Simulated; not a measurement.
**Appearance energy of a fragment ion: BH(AsH3)(CH3)2 → [AsH3]+ + BH(CH3)2 + e⁻**

Species: BH(AsH3)(CH3)2, singlet; [AsH3]+ `[AsH3+]`, doublet; BH(CH3)2, singlet. 

Shapes, held fixed at every level: PBE0-D4/def2-TZVP. Programs: an electronic-structure code. Electronic energies: no zero-point or thermal term.

Q: Estimate ΔE of this reaction.

A: The highest level, CCSD(T)/def2-TZVPP, gives ΔE = +9.88 eV; the levels span +9.45 to +10.04. The column of differences is taken from that level and isn't an error. No measured value is set beside it here. Open shells run unrestricted. Relativity is left out for As. Outer-core shells of As are correlated in most correlated rows, in sets that cover them unevenly. The onset seen in experiment also holds zero-point changes and kinetic shifts.

```csv
level,kind,ΔE (eV),less CCSD(T)/def2-TZVPP
MP2/def2-SVP,perturbation theory,+9.57,-0.31
PBE-D4/def2-TZVPP,GGA,+10.04,+0.16
wB97M-V/def2-TZVPP,range-separated hybrid,+9.81,-0.07
wB97X-V/def2-TZVPP,range-separated hybrid,+9.86,-0.02
B2PLYP/def2-TZVPP,double hybrid,+9.72,-0.16
CCSD(T)/def2-SVP,coupled cluster or CI,+9.55,-0.33
CCSD/def2-SVP,coupled cluster or CI,+9.45,-0.43
CCSD(T)/def2-TZVPP,coupled cluster or CI,+9.88,0.00
```

Run times: 21 timed runs behind this (inputs of 4 to 14 atoms) took 0.75 s to 8.9 min of wall time each (median 7.5 s), on 2 to 4 threads of AMD EPYC 7R13 or Arm Neoverse N1 (where recorded). Some hosts were shared, and the program was a development build.
